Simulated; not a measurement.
Reactions of C₂H₇BFNSi (`B[SiH](F)CC=N`).

Isolated molecules relaxed with PBE0-D4/def2-TZVP; ΔE leaves out vibrations. CCSD(T)/CBS adds triple-zeta CCSD(T) − MP2 to the extrapolated MP2 energy (def2 sets, frozen cores). This one scheme is used for every species. Double bonds are as drawn, so ΔE can hold a change between cis and trans. Each species was taken in one conformer, which may not be the lowest. Close contacts that the SMILES don't draw, and that count in the energies: S···B 2.08 Å in `B[SiH](F)S`.

Task: Order these by ΔE at CCSD(T)/CBS, lowest first. (An estimate is asked.)
A. `B[SiH](F)CC=N` → `NB(F)/C=C/[SiH3]`
B. `B[SiH](F)CC=N` + CH₄ → `B[SiH](F)CC` + `C=N`
C. `B[SiH](F)CC=N` → `B/C=C\[SiH](N)F`
D. `B[SiH](F)CC=N` + BH₃ → `BCC=N` + `B[SiH2]F`
E. `B[SiH](F)CC=N` + H₂ → `B[SiH2]F` + `CC=N`
F. `B[SiH](F)CC=N` + H₂S → `B[SiH](F)S` + `CC=N`
G. `B[SiH](F)CC=N` + CH₃OH → `B[SiH](F)OC` + `CC=N`
H. `B[SiH](F)CC=N` + H–F → `B[SiH](F)F` + `CC=N`

Result: A (-2.28 eV), C (-1.56 eV), H (-1.44 eV), G (-1.10 eV), F (-0.71 eV), E (-0.15 eV), D (-0.05 eV), B (+0.41 eV).

Largest T1 diagnostic: 0.013, for `B[SiH](F)S`.

Wall times of runs on species here (2 to 13 atoms): PBE0-D4/def2-TZVP relaxation (17 runs), 0.15 to 67 s each; PBE0-D4/def2-TZVP vibrational analysis (14 runs), 0.15 s to 3.2 min each. They ran on 2 to 4 threads of various AMD EPYC, Arm Neoverse and Intel Xeon processors (where recorded). Some hosts were shared, so the times are rough. The program was a development build.
